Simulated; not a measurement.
Consider the isomerisation: `C#[C][GeH2][SiH3]` → `C1=[CH][GeH2][SiH2]1`.

Calculated with an electronic-structure code (gas phase, PBE0-D4/def2-TZVP geometries, no zero-point term in ΔE). CCSD(T)/CBS is the MP2 limit (def2-TZVPP, def2-QZVPP) plus CCSD(T) − MP2 in def2-TZVPP, frozen cores. Functionals use def2-TZVPP. For Ge outer-core shells are correlated without core-valence functions, which leaves a few kJ/mol of doubt a bond. Scalar relativity is left out up to krypton.

```
             level  ΔE (kJ/mol)
           ωB97M-V        -75.0
            r2SCAN        -79.3
SCS-MP2/def2-QZVPP        -57.9
     MP2/CBS(def2)        -68.5
```

(1) What does CCSD(T)/CBS give? (An estimate is asked.)

Largest T1 diagnostic among the species: 0.013.

Results:

(1) The calculation gave: -69.3 kJ/mol. The listed levels differ from it by -5.7, -10.0, 11.4, 0.8 kJ/mol.

From PBE to PBE0 (25 % exact exchange), in def2-TZVPP and without D4, ΔE moves by −4.8 kJ/mol. In def2-TZVPP, CCSD(T) changes the Hartree–Fock value by −20.1 kJ/mol (the triples alone add −3.0 kJ/mol) and MP2 changes it by −19.3 kJ/mol. The D4 term adds −5.6 kJ/mol with B3LYP and −2.5 kJ/mol with PBE0; it sums over pairs of atoms, weighted by their polarisabilities, and B3LYP, whose exchange is more repulsive, gets the larger term.

B3LYP here is the variant with VWN-RPA as its local correlation; programs differ in this.

CCSD(T)/CBS has its own doubt, a few kJ/mol and more with outer-core shells, so smaller differences from it don't rank the levels.

Wall-clock times of runs on species here (10 atoms): PBE0-D4/def2-TZVPP single point (2 runs), 2 to 2.9 s each; wB97M-V/def2-TZVPP single point (2 runs), 7 to 11 s each; MP2/def2-QZVPP single point (2 runs), 16 to 21 s each; PBE0-D4/def2-TZVP vibrational analysis, 91 s. They ran on 4 threads of Arm Neoverse V1 or Intel Xeon Platinum 8488C. The hosts were shared with other jobs. The program was a development build.
